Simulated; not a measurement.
Input:
A basis named .json is the Basis Set Exchange file of that set.

Input:
```yaml
crystal:
  periodic: [false, false, false]
  atoms:
    - {symbol: Sn, position_ang: [-0.23674923, -0.10617803, -0.19253129]}
    - {symbol: O, position_ang: [1.32786693, 0.48413179, 1.06256318]}
    - {symbol: H, position_ang: [1.21452635, 1.43584692, 1.12605885]}
basis:
  gaussian:
    orbitals: def2-TZVPPD.json
    fitting: {mean_field: def2-universal-jkfit, correlation: def2-TZVPPD-RIFIT.json}
total_charge: -1
magnetization: {spin_polarized: false}
correlation: {method: mp2, electrons: outside_noble_gas}
```

### Question
What final total energy does it print?

### Answer
-289.16097 Eh (RI-MP2/def2-TZVPPD, 10 core orbitals frozen). The basis has 113 functions. This is the closed-shell singlet of SnOH⁻, which need not be the ground state: its restricted Hartree–Fock reference is unstable, and unrestricted orbitals would lower it.
